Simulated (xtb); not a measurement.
xtb input (GFN2-xTB):

```bash
xtb mol.xyz --gfn 2 --sp --chrg 0 --uhf 0
```
mol.xyz:
```
8

Sc     1.78006656    -0.02596765    -0.00707081
Sc    -1.78006656     0.02596765     0.00707081
Cl     0.02515653     1.72560895    -0.00420409
Cl     2.97813245    -0.03873820     1.92014767
Cl     2.96265020    -0.04792608    -1.94374574
Cl    -0.02515653    -1.72560895     0.00420409
Cl    -2.96265020     0.04792608     1.94374574
Cl    -2.97813245     0.03873820    -1.92014767
```

End of the output:

```
         :::::::::::::::::::::::::::::::::::::::::::::::::::::
         ::                     SUMMARY                     ::
         :::::::::::::::::::::::::::::::::::::::::::::::::::::
         :: total energy             -29.675078070266 Eh    ::
         :: gradient norm              0.019126049970 Eh/a0 ::
         :: HOMO-LUMO gap              1.207100569670 eV    ::
         ::.................................................::
         :: SCC energy               -29.710789244225 Eh    ::
         :: -> isotropic ES            0.178184046677 Eh    ::
         :: -> anisotropic ES          0.006369731982 Eh    ::
         :: -> anisotropic XC         -0.016344764222 Eh    ::
         :: -> dispersion             -0.013208041968 Eh    ::
         :: repulsion energy           0.035711173959 Eh    ::
         :: add. restraining           0.000000000000 Eh    ::
         :: total charge               0.000000000093 e     ::
         :::::::::::::::::::::::::::::::::::::::::::::::::::::

           -------------------------------------------------
          |                Property Printout                |
           -------------------------------------------------

    * Orbital Energies and Occupations

         #    Occupation            Energy/Eh            Energy/eV
      -------------------------------------------------------------
         1        2.0000           -1.1603325             -31.5743
       ...           ...                  ...                  ...
        12        2.0000           -0.5159114             -14.0387
        13        2.0000           -0.5112959             -13.9131
        14        2.0000           -0.5020502             -13.6615
        15        2.0000           -0.4827935             -13.1375
        16        2.0000           -0.4816392             -13.1061
        17        2.0000           -0.4810955             -13.0913
        18        2.0000           -0.4800444             -13.0627
        19        2.0000           -0.4772192             -12.9858
        20        2.0000           -0.4764696             -12.9654
        21        2.0000           -0.4697029             -12.7813
        22        2.0000           -0.4695577             -12.7773
        23        2.0000           -0.4691954             -12.7675
        24        2.0000           -0.4691615             -12.7665 (HOMO)
        25                         -0.4248014             -11.5594 (LUMO)
        26                         -0.4245622             -11.5529
        27                         -0.4242310             -11.5439
        28                         -0.4229886             -11.5101
        29                         -0.4215663             -11.4714
        30                         -0.4209492             -11.4546
        31                         -0.4206662             -11.4469
        32                         -0.4196660             -11.4197
        33                         -0.4190581             -11.4032
        34                         -0.4176618             -11.3652
        35                         -0.1411217              -3.8401
       ...                                ...                  ...
        72                          1.4182604              38.5928
      -------------------------------------------------------------
                  HL-Gap            0.0443601 Eh            1.2071 eV
             Fermi-level           -0.4468746 Eh          -12.1601 eV

     #   Z          covCN         q      C6AA      α(0)
     1  21 Sc       3.402     0.932   176.860    19.826
     2  21 Sc       3.402     0.932   176.860    19.826
     3  17 Cl       1.453    -0.315   109.311    15.996
     4  17 Cl       0.738    -0.308   108.769    15.953
     5  17 Cl       0.738    -0.308   108.769    15.953
     6  17 Cl       1.453    -0.315   109.311    15.996
     7  17 Cl       0.738    -0.308   108.769    15.953
     8  17 Cl       0.738    -0.308   108.769    15.953

 Mol. C6AA /au·bohr⁶  :       7938.769633
 Mol. C8AA /au·bohr⁸  :     500994.365684
 Mol. α(0) /au        :        135.452590

Wiberg/Mayer (AO) data.
largest (>0.10) Wiberg bond orders for each atom

 ---------------------------------------------------------------------------
     #   Z sym  total        # sym  WBO       # sym  WBO       # sym  WBO
 ---------------------------------------------------------------------------
     1  21 Sc   3.194 --     5 Cl   1.061     4 Cl   1.061     3 Cl   0.516
                             6 Cl   0.516
     2  21 Sc   3.194 --     7 Cl   1.061     8 Cl   1.061     6 Cl   0.516
                             3 Cl   0.516
     3  17 Cl   1.202 --     1 Sc   0.516     2 Sc   0.516
     4  17 Cl   1.179 --     1 Sc   1.061
     5  17 Cl   1.179 --     1 Sc   1.061
     6  17 Cl   1.202 --     2 Sc   0.516     1 Sc   0.516
     7  17 Cl   1.179 --     2 Sc   1.061
     8  17 Cl   1.179 --     2 Sc   1.061
 ---------------------------------------------------------------------------

Topologies differ in total number of bonds
Writing topology from bond orders to xtbtopo.mol

molecular dipole:
                 x           y           z       tot (Debye)
 q only:        0.000      -0.000      -0.000
   full:        0.000      -0.000      -0.000       0.000
molecular quadrupole (traceless):
                xx          xy          yy          xz          yz          zz
 q only:       -6.184       0.242      10.381       0.007      -0.036      -4.197
  q+dip:      -14.904       0.495      19.020       0.042      -0.057      -4.115
   full:      -10.941       0.439      19.182       0.010      -0.067      -8.241

           -------------------------------------------------
          | TOTAL ENERGY              -29.675078070266 Eh   |
          | GRADIENT NORM               0.019126049970 Eh/α |
          | HOMO-LUMO GAP               1.207100569670 eV   |
           -------------------------------------------------
Note: The following floating-point exceptions are signalling: IEEE_UNDERFLOW_FLAG IEEE_DENORMAL
normal termination of xtb

------------------------------------------------------------------------
------------------------------------------------------------------------
 total:
 SCF:
```
